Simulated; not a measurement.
Isolated molecules relaxed with PBE0-D4/def2-TZVP; ΔE leaves out vibrations. CCSD(T)/CBS adds triple-zeta CCSD(T) − MP2 to the extrapolated MP2 energy (def2 sets, frozen cores). Double bonds are as drawn, so ΔE can hold a change between cis and trans. DFT in def2-TZVPP. B3LYP here is the variant with VWN-RPA as its local correlation; programs differ in this. One conformer a species, not always the lowest.

`C[SiH2]/C(F)=C\F` + ethanol → `CCO[SiH2]C` + `F/C=C/F`  (ligand exchange at the Si–C bond)

`C[SiH2]/C(F)=C\F`:

```xyz
12

C    -1.036   -0.248   -1.630
Si   -0.496    0.751   -0.150
C     1.019   -0.048    0.623
F     2.077   -0.195   -0.216
C     1.196   -0.494    1.859
F     0.230   -0.408    2.774
H    -1.873    0.237   -2.137
H    -0.216   -0.346   -2.344
H    -1.351   -1.250   -1.329
H    -1.549    0.826    0.892
H    -0.109    2.125   -0.565
H     2.109   -0.951    2.224
```

`CCO`:

Cartesian coordinates in Å:
```
C 0.361 0.197 -0.815
C 0.059 0.100 0.664
O -1.270 -0.301 0.929
H 1.379 0.557 -0.981
H -0.334 0.882 -1.306
H 0.274 -0.781 -1.300
H 0.168 1.079 1.137
H 0.775 -0.575 1.154
H -1.412 -1.158 0.518
```

`CCO[SiH2]C`:

Z-matrix (Å, degrees):
```
C
C 1 1.512
H 1 1.092 2 111.2
H 1 1.092 2 110.4 3 120.1
H 1 1.093 2 110.4 3 -120.0
O 2 1.413 1 111.8 3 -62.7
H 2 1.094 1 110.2 3 178.4
H 2 1.099 1 110.3 3 60.5
Si 6 1.645 2 123.9 1 89.6
C 9 1.856 6 107.4 2 172.9
H 9 1.493 6 109.2 2 51.7
H 9 1.493 6 111.1 2 -66.2
H 10 1.092 9 110.8 6 -60.1
H 10 1.092 9 110.6 6 60.1
H 10 1.093 9 110.4 6 179.9
```

`F/C=C/F`:

```xyz
6

F    -1.540   -0.499    0.697
C    -0.621    0.218    0.047
C     0.621   -0.218   -0.047
F     1.540    0.500   -0.697
H    -0.985    1.147   -0.372
H     0.985   -1.147    0.372
```

```json
{"level": "PBE-D4", "ΔE (kcal/mol)": "-18.9", "difference from CCSD(T)/CBS": "2.9"}
{"level": "B3LYP-D4", "ΔE (kcal/mol)": "-22.1", "difference from CCSD(T)/CBS": "-0.3"}
{"level": "ωB97X-V", "ΔE (kcal/mol)": "-21.5", "difference from CCSD(T)/CBS": "0.3"}
{"level": "ωB97M-V", "ΔE (kcal/mol)": "-21.5", "difference from CCSD(T)/CBS": "0.3"}
{"level": "B2PLYP", "ΔE (kcal/mol)": "-22.3", "difference from CCSD(T)/CBS": "-0.5"}
{"level": "PBE", "ΔE (kcal/mol)": "-18.7", "difference from CCSD(T)/CBS": "3.1"}
{"level": "r2SCAN", "ΔE (kcal/mol)": "-21.1", "difference from CCSD(T)/CBS": "0.7"}
{"level": "PBE0", "ΔE (kcal/mol)": "-20.1", "difference from CCSD(T)/CBS": "1.7"}
{"level": "B3LYP", "ΔE (kcal/mol)": "-21.9", "difference from CCSD(T)/CBS": "-0.1"}
{"level": "HF/def2-TZVPP", "ΔE (kcal/mol)": "-25.6", "difference from CCSD(T)/CBS": "-3.8"}
{"level": "SCS-MP2/def2-TZVPP", "ΔE (kcal/mol)": "-23.0", "difference from CCSD(T)/CBS": "-1.2"}
{"level": "CCSD/def2-TZVPP", "ΔE (kcal/mol)": "-22.6", "difference from CCSD(T)/CBS": "-0.8"}
{"level": "CCSD(T)/def2-TZVPP", "ΔE (kcal/mol)": "-22.0", "difference from CCSD(T)/CBS": "-0.2"}
{"level": "SCS-MP2/def2-QZVPP", "ΔE (kcal/mol)": "-23.0", "difference from CCSD(T)/CBS": "-1.2"}
{"level": "HF/CBS(def2)", "ΔE (kcal/mol)": "-26.0", "difference from CCSD(T)/CBS": "-4.2"}
{"level": "MP2/CBS(def2)", "ΔE (kcal/mol)": "-22.3", "difference from CCSD(T)/CBS": "-0.5"}
{"level": "CCSD(T)/CBS", "ΔE (kcal/mol)": "-21.8", "difference from CCSD(T)/CBS": "0"}
```

Largest T1 diagnostic among the species: 0.012.

In def2-TZVPP, CCSD(T) changes the Hartree–Fock value by +3.6 kcal/mol (the triples alone add +0.6 kcal/mol) and MP2 changes it by +3.2 kcal/mol. From PBE to PBE0 (25 % exact exchange), in def2-TZVPP and without D4, ΔE moves by −1.4 kcal/mol.

CCSD(T)/CBS has its own doubt, a few kJ/mol and more with outer-core shells, so smaller differences from it don't rank the levels.

Wall times of runs on species here (6 to 15 atoms): PBE-D4/def2-TZVPP single point (4 runs), 0.55 to 7 s each on 2 to 4 threads, plus one NVIDIA H100 GPU for one of the runs; B97M-V/def2-TZVPP single point (2 runs), 1.4 to 5.5 s each on 2 to 4 threads; wB97X-V/def2-TZVPP single point (4 runs), 1.4 to 8.5 s each on 2 to 4 threads, plus one NVIDIA H100 GPU for one of the runs; wB97M-V/def2-TZVPP single point (4 runs), 1.8 to 13 s each on 2 to 4 threads, plus one NVIDIA H100 GPU for one of the runs; CCSD(T)/def2-TZVPP single point (4 runs), 8 s to 5.5 min each on 2 to 4 threads, plus one NVIDIA H100 GPU for one of the runs; PBE0-D4/def2-TZVP vibrational analysis (2 runs), 17 to 63 s each on 2 to 4 threads. They ran on various AMD EPYC, Arm Neoverse and Intel Xeon processors (where recorded). Some hosts and some GPUs were shared, so the times are rough. The program was a development build.
